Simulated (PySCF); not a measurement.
Structure problem from calculated spectra and properties.

Formula: C9H8.

| Property | Result |
| --- | --- |
| Rotational structure | rotational constants A, B, C: 3.747, 0.731, 0.614 GHz [GFN2-xTB] |
| 13C NMR | chemical shifts (computed TMS as zero) by class: 138.1 (1 C), 136.1 (1 C), 125.7 (1 C), 125.1 (1 C), 106.4 (1 C), 99.5 (1 C), 97.7 (1 C), 87.6 (1 C), 26.8 (1 C) ppm [GIAO PBE0/pcSseg-1] |
| 1H NMR | chemical shifts (computed TMS as zero) by class: 6.36 (1 H), 6.23 (1 H), 6.05 (1 H), 5.85 (1 H), 3.29 (1 H), 2.08 (3 H) ppm [GIAO PBE0/pcSseg-1] |
| Triplet | lowest triplet excitation (Tamm–Dancoff): 2.35 eV [TDA PBE0/def2-SVPD] |
| Polarisability | 127.4 au [PBE0/def2-SVPD] |
| Dipole | 0.36 D [PBE0/def2-SVPD] |
| UV, first state | lowest singlet excitation: 4.07 eV (304 nm, f = 0.699) [TDDFT PBE0/def2-SVPD] |

Gas-phase values; electronic properties from PySCF, density fitting. Levels stand in brackets. Geometry: GFN2-xTB; no solvent, vibrations or thermal averaging. NMR values are class means; diastereotopic atoms form classes of their own.

Question: What is the compound? Reason from the data.

Answer: Numbering: `[CH:1]#[C:2]/[C:3]([CH3:4])=[CH:5]\[C:6]#[C:7][CH:8]=[CH2:9]`. Its formula, C9H8, gives 6 degrees of unsaturation: 0 rings and 6 π bonds in the structure found. 9 carbons fall into 9 classes; from least to most shielded: fully substituted alkene carbon [C3] (138.1 ppm), terminal =CH2 carbon [C9] (136.1 ppm), alkene CH carbon [C8] (125.7 ppm), alkene CH carbon [C5] (125.1 ppm), alkyne carbon [C7] (106.4 ppm), alkyne carbon [C6] (99.5 ppm), terminal alkyne carbon [C1] (97.7 ppm), alkyne carbon [C2] (87.6 ppm), allylic carbon [C4] (26.8 ppm). Hydrogen classes from least to most shielded: 1 H on an alkene CH carbon, C8 (6.36 ppm), 1 H on an alkene CH carbon, C5 (6.23 ppm), 1 H on a terminal =CH2 carbon, C9 (6.05 ppm), 1 H on a terminal =CH2 carbon, C9 (5.85 ppm), 1 H on a terminal alkyne carbon, C1 (3.29 ppm), 3 H on an allylic carbon, C4 (2.08 ppm). S1 is mainly HOMO→LUMO (weight 0.96); the largest Löwdin shares of the orbital it empties are 0.16 on an alkyne carbon, 0.14 on the fully substituted alkene carbon, 0.14 on an alkyne carbon and 0.13 on the terminal =CH2 carbon, of the orbital it fills 0.17 on the fully substituted alkene carbon, 0.14 on the terminal =CH2 carbon, 0.13 on an alkene CH carbon and 0.10 on an alkyne carbon. The optimised geometry has point group Cs and is an asymmetric top. Structure: `C#C/C(C)=C\C#CC=C`. Computed isomers that give other values at the same levels: `C#CC1=CC=C/C1=C/C` (13C chemical shifts (computed TMS as zero) by class: 156.7 (1 C), 152.3 (1 C), 150.2 (1 C), 135.8 (1 C), 133.6 (1 C), 118.5 (1 C), 92.6 (1 C), 87.4 (1 C), 19.6 (1 C) ppm); `C#C/C=C/[C@@H]1C[C@H]1C#C` (lowest singlet excitation: 5.20 eV (238 nm, f = 0.691)); `C#C[C@]12C=C[C@]3(C)[C@H]1[C@@H]32` (13C chemical shifts (computed TMS as zero) by class: 146.0 (1 C), 143.3 (1 C), 85.5 (1 C), 73.6 (1 C), 65.7 (2 C), 46.0 (1 C), 36.9 (1 C), 14.4 (1 C) ppm). The assignments are read from this structure; whether some other isomer fits the data as well wasn't checked.

Wall times with 17 atoms in the input: PBE0/pcSseg-1 NMR shielding (3 runs), 29 to 97 s each; TDDFT PBE0/def2-SVPD (2 runs), 49 s to 2 min each. They ran on one thread of Arm Neoverse V1 or Intel Xeon at 2.5 GHz (where recorded). Each time covers all that its run computed. Some hosts were shared, so the times are rough.
